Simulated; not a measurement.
Results of a calculation; reference values are marked as such.
Minus the highest occupied eigenvalue as an estimate of the ionisation energy, Sb20+ to Sb39+. The LB94 potential has the -1/r tail that LDA and GGA lack but no energy functional. Code: a radial shooting solver on a logarithmic mesh with Libxc functionals. Model: non-relativistic Kohn-Sham, LB94 model potential, spin-polarised, spherical densities, point nucleus; open shells are filled with parallel spins first (spin-orbit coupling, left out, can overturn this in heavy ions); relativity is left out, which matters for an element this heavy.

| species | configuration | HOMO | -e(HOMO) (eV) | <r> (bohr) | IE, NIST (eV) | kind |
|---|---|---|---|---|---|---|
| Sb20+ | [Ar] 3d10 4s2 4p1 | 4p up | 574.35 | 0.726 | 584 | theory |
| Sb21+ | [Ar] 3d10 4s2 | 4s | 649.59 | 0.708 | 657 | theory |
| Sb22+ | [Ar] 3d10 4s1 | 4s up | 683.29 | 0.701 | 693.3 | semi-emp. |
| Sb23+ | [Ar] 3d10 | 3d | 1212.4 | 0.297 | 1214 | theory |
| Sb24+ | [Ar] 3d9 | 3d down | 1285.2 | 0.293 | 1285 | theory |
| Sb25+ | [Ar] 3d8 | 3d down | 1359.4 | 0.289 | 1360 | theory |
| Sb26+ | [Ar] 3d7 | 3d down | 1434.9 | 0.285 | 1441 | theory |
| Sb27+ | [Ar] 3d6 | 3d down | 1511.6 | 0.281 | 1518 | theory |
| Sb28+ | [Ar] 3d5 | 3d up | 1606.4 | 0.277 | 1606 | theory |
| Sb29+ | [Ar] 3d4 | 3d up | 1687.3 | 0.274 | 1698 | theory |
| Sb30+ | [Ar] 3d3 | 3d up | 1769.4 | 0.271 | 1781 | theory |
| Sb31+ | [Ar] 3d2 | 3d up | 1852.8 | 0.267 | 1869 | theory |
| Sb32+ | [Ar] 3d1 | 3d up | 1937.4 | 0.264 | 1954 | theory |
| Sb33+ | [Ar] | 3p | 2173.6 | 0.299 | 2190 | theory |
| Sb34+ | [Ne] 3s2 3p5 | 3p down | 2249.5 | 0.297 | 2266 | theory |
| Sb35+ | [Ne] 3s2 3p4 | 3p down | 2326.0 | 0.294 | 2349 | theory |
| Sb36+ | [Ne] 3s2 3p3 | 3p up | 2415.4 | 0.293 | 2428 | theory |
| Sb37+ | [Ne] 3s2 3p2 | 3p up | 2494.0 | 0.290 | 2567 | theory |
| Sb38+ | [Ne] 3s2 3p1 | 3p up | 2573.0 | 0.288 | 2654 | theory |
| Sb39+ | [Ne] 3s2 | 3s | 2733.9 | 0.301 | 2815 | theory |

Reference values: NIST Atomic Spectra Database (exp. = measured, semi-emp. = semi-empirical, theory = theoretical value adopted there). Relativity is left out here, which matters for elements this heavy. Open shells are spherical and high-spin; term and fine-structure splittings are not resolved. For the highly charged ions the gap to NIST does not measure LB94 alone. Relativity, which these runs lack, binds the s electron of Sb39+ more strongly by about 69 eV (Dirac minus Schroedinger energy of a one-electron ion with the same level; inner penetration adds to it), while NIST minus -e(HOMO) is 81.066 eV. Steps in the NIST column where removal passes from j = l + 1/2 to j = l - 1/2 have no counterpart in these runs.

Run times: 20 timed runs behind this took 0.08 to 0.16 s of wall time each (median 0.1 s), on one thread (processor not recorded).
